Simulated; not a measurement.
Values are calculated unless marked as measured or tabulated.
The nuclear charge of neutral berkelium is varied continuously with 97 electrons held in [Rn] 5f9 7s2. Level of theory: scalar-relativistic Kohn-Sham, PBE, spin-unpolarised, spherical densities, point nucleus (a radial shooting solver on a logarithmic mesh with Libxc functionals). By the Hellmann-Feynman theorem dE/dZ = E(electron-nucleus)/Z, the electronic potential at the nucleus. The scalar-relativistic energy here is not variational (the density holds large components alone), so the two differ by a part that grows with Z.

| Z | E (hartree) | E(electron-nucleus)/Z (hartree) | HOMO | e(HOMO) (eV) | <r> HOMO (bohr) |
|---|---|---|---|---|---|
| 96.75 | -31863.0068 | -843.000 | 5f | -1.001 | 1.291 |
| 97 | -32077.4485 | -846.898 | 5f | -3.577 | 1.250 |
| 97.25 | -32292.9035 | -850.806 | 7s | -5.486 | 3.798 |
| 97.5 | -32509.3749 | -854.723 | 7s | -7.152 | 3.640 |
| 97.75 | -32726.8658 | -858.653 | 7s | -8.921 | 3.502 |
| 98 | -32945.3800 | -862.595 | 7s | -10.787 | 3.382 |

The central difference of E at Z = 97 is -859.793 hartree, to compare with the third column; the second derivative is -16.2 hartree.

Cost: 6 timed runs behind this took 0.28 to 0.47 s of wall time each (median 0.28 s), on one thread (processor not recorded).
